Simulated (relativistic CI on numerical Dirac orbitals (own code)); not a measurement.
# Slater and spin-orbit integrals, Db LXX

Method of calculation: Dirac-Coulomb-Breit CI, separate exchange-only KLI orbitals for each configuration, model QED, unscaled Slater integrals (own radial code, finite nucleus).

Slater integrals F^k, G^k are unscaled and averaged over j, outside the closed core [Ar] 3d10; ζ comes from projecting the Hamiltonian with its Breit term on Σ l·s of the shell.

- 4s2 4p5 4d: ζ(4p) = 3.4166e+06, F^2(4p,4d) = 392390, G^1(4p,4d) = 478410, G^3(4p,4d) = 307240, ζ(4d) = 386090 cm⁻¹; <r>(4p) = 0.2504, <r^2>(4p) = 0.07152, <r>(4d) = 0.2508, <r^2>(4d) = 0.07217 (bohr units).
- 4s2 4p5 4f: ζ(4p) = 3.4107e+06, F^2(4p,4f) = 404610, G^2(4p,4f) = 299200, G^4(4p,4f) = 224870, ζ(4f) = 86050 cm⁻¹; <r>(4p) = 0.2505, <r^2>(4p) = 0.07159, <r>(4f) = 0.228, <r^2>(4f) = 0.05839 (bohr units).
- 4s 4p6 4d: G^2(4s,4d) = 392640, ζ(4d) = 387260 cm⁻¹; <r>(4s) = 0.2365, <r^2>(4s) = 0.06327, <r>(4d) = 0.2508, <r^2>(4d) = 0.07217 (bohr units).

Averages of the first 10 configurations, taken without configuration mixing, which lowers the lowest level and can move excited configurations by several eV; other configurations of the list can lie among them:

| Configuration | Parity | States | Average energy above the lowest level (eV) |
| --- | --- | --- | --- |
| 4s2 4p6 | even | 1 | 0.3 |
| 4s2 4p5 4d | odd | 60 | 562.3 |
| 4s2 4p5 4f | even | 84 | 952.2 |
| 4s 4p6 4d | even | 20 | 1202.7 |
| 4s 4p6 4f | odd | 28 | 1592.7 |
| 4s2 4p5 5s | odd | 12 | 1904.9 |
| 4p6 4d 4f | odd | 140 | 2799.3 |
| 4p6 4d2 | even | 45 | 2413.1 |
| 4p5 4d3 | odd | 720 | 2970.3 |
| 4p5 4d2 4f | even | 3780 | 3352.7 |

Time and hardware: the run behind this took 1.3 s (wall time) on one thread of Arm Neoverse V2. The host was shared with other jobs, which can slow a run.
